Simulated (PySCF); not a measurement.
**A ladder of Hamiltonians for Ts¹¹⁵⁺ (tennessine, charge +115)**

Occupied: 1s1/2. Hartree-Fock calculated with PySCF 2.14 in an uncontracted even-tempered set (15 s from 49 bohr⁻², ratio 2.7; 14 p from 59 bohr⁻², ratio 2.7), Gaussian nucleus throughout. NR is non-relativistic, sf-X2C the spin-free one-electron X2C Hamiltonian, X2C adds the bare one-electron spin-orbit term, X2C-SNSO screens it by Boettger's factors, DC is four-component Dirac-Coulomb, and the Gaunt and Breit terms are added at first order (total energies over the DC spinors, levels after relaxing the spinors in that mean field). QED terms are absent. Levels marked empty are virtual spinors of this ion.

| Hamiltonian | E (hartree) | E − E(DC) (hartree) | CPU seconds |
| --- | --- | --- | --- |
| NR | -13612.6451 | 4055.0102 | 0.22 |
| sf-X2C | -17647.4569 | 20.1984 | 0.14 |
| X2C | -17647.4569 | 20.1984 | 0.14 |
| X2C-SNSO | -17647.4569 | 20.1984 | 0.14 |
| DC | -17667.6553 | 0.0000 | 2.1 |
| DC+Gaunt | -17638.5531 | 29.1023 | 3.3 |
| DC+Breit | -17638.5531 | 29.1023 | 30 |

```
   level (eV)         NR     sf-X2C        X2C   X2C-SNSO         DC   DC+Gaunt   DC+Breit
        1s1/2  -184217.8  -238325.9  -238325.9  -238325.9  -238871.7  -238084.1  -238084.1
2s1/2 (empty)   -45293.3   -62551.7   -62551.7   -62551.7   -62644.2   -62540.4   -62553.9
2p1/2 (empty)   -45077.6   -50334.6   -62642.1   -62459.3   -62491.2   -62280.2   -62299.8
2p3/2 (empty)   -45077.6   -50334.6   -47179.0   -47202.2   -47228.8   -47159.1   -47179.2
3s1/2 (empty)   -20018.2   -25850.1   -25850.1   -25850.1   -25875.8   -25848.6   -25852.3
```

```tsv
interval (eV)	X2C	X2C-SNSO	DC	DC+Gaunt	DC+Breit
2p3/2 − 2p1/2	15460	15260	15260	15120	15120
```

Weight of the small component: 1s1/2 0.232, 2s1/2 0.0608, 2p1/2 0.0615, 2p3/2 0.0464, 3s1/2 0.0252.

The whole ladder took 37 s of wall time on 1 thread of Neoverse-V2 (shared host), launched as `OMP_NUM_THREADS=1 python relrun3.py TASK.json OUT` (a driver that calls PySCF for each Hamiltonian).

Dirac-Coulomb iterations, started from the X2C spinors:

```
with_ssss True, with_gaunt False, with_breit False
light speed = 137.03599967994
init E= -17090.0145291829
cycle= 1 E= -17667.6551847018  delta_E= -578  |g|= 10.7  |ddm|= 0.128
cycle= 2 E= -17667.6553373418  delta_E= -0.000153  |g|= 0.0145  |ddm|= 0.000288
cycle= 3 E= -17667.6553373496  delta_E= -7.77e-09  |g|= 3.88e-05  |ddm|= 1.35e-06
```
